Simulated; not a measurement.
Values are calculated unless marked as measured or tabulated.
At I, 85 electrons, occupied as [Hg] 6p5 (the NIST ground configuration). Code: a radial shooting solver on a logarithmic mesh with Libxc functionals. Model: scalar-relativistic Kohn-Sham, LDA (Slater exchange, VWN5 correlation), spin-unpolarised, spherical densities, point nucleus.

Local quantities along the radius. ELF = 1/(1 + alpha^2) is the electron localisation function; alpha = (tau - tau_W)/tau_unif compares the Pauli kinetic energy density with that of the uniform gas; -r V(r) is the screened charge that the Kohn-Sham potential presents (atomic units); 4 pi r^2 rho is in e/bohr. tau is taken from the large components.

| r (bohr) | ELF | alpha | -r V(r) | 4 pi r^2 rho |
|---|---|---|---|---|
| 0.000689 | 1.000 | 0.01977 | 84.61 | 8.726 |
| 0.0009338 | 1.000 | 0.02141 | 84.47 | 13.47 |
| 0.001266 | 0.999 | 0.02389 | 84.28 | 20.49 |
| 0.001715 | 0.999 | 0.02770 | 84.02 | 30.53 |
| 0.002325 | 0.999 | 0.03375 | 83.66 | 44.24 |
| 0.003176 | 0.998 | 0.04421 | 83.17 | 62.28 |
| 0.004304 | 0.996 | 0.06254 | 82.54 | 82.57 |
| 0.005833 | 0.990 | 0.09826 | 81.69 | 102.4 |
| 0.007905 | 0.970 | 0.1754 | 80.59 | 116.5 |
| 0.01071 | 0.887 | 0.3577 | 79.18 | 119.6 |
| 0.01452 | 0.624 | 0.7754 | 77.37 | 112.3 |
| 0.01968 | 0.357 | 1.342 | 75.08 | 106.0 |
| 0.02667 | 0.400 | 1.224 | 72.23 | 118.1 |
| 0.03614 | 0.655 | 0.7249 | 68.73 | 148.0 |
| 0.04899 | 0.736 | 0.5997 | 64.50 | 162.7 |
| 0.06639 | 0.505 | 0.9896 | 59.52 | 141.1 |
| 0.0907 | 0.368 | 1.309 | 53.63 | 129.7 |
| 0.1229 | 0.653 | 0.7285 | 47.20 | 152.4 |
| 0.1666 | 0.634 | 0.7605 | 40.30 | 131.8 |
| 0.2258 | 0.293 | 1.555 | 33.16 | 90.10 |
| 0.306 | 0.615 | 0.7911 | 26.03 | 103.4 |
| 0.4147 | 0.680 | 0.6856 | 19.49 | 87.44 |
| 0.562 | 0.344 | 1.380 | 14.13 | 43.19 |
| 0.7617 | 0.521 | 0.9580 | 9.845 | 29.91 |
| 1.032 | 0.637 | 0.7551 | 6.497 | 20.80 |
| 1.399 | 0.391 | 1.248 | 4.096 | 10.01 |
| 1.911 | 0.467 | 1.069 | 2.484 | 5.248 |
| 2.59 | 0.683 | 0.6805 | 1.520 | 2.891 |
| 3.511 | 0.583 | 0.8462 | 0.9542 | 1.100 |
| 4.758 | 0.232 | 1.821 | 0.6013 | 0.2395 |
| 6.448 | 0.023 | 6.484 | 0.3355 | 0.02511 |
| 8.739 | 0.001 | 44.13 | 0.1419 | 0.001016 |

On this mesh the ELF has minima near r = 0.023, 0.078, 0.23, 0.65, 1.6 bohr, which separate the shells, and maxima near 0.049 (0.74), 0.14 (0.71), 0.36 (0.71), 0.89 (0.65), 2.6 (0.68).

Time and hardware: the calculation behind this took 0.16 s on one thread of Arm Neoverse V2. The host was shared with other jobs.
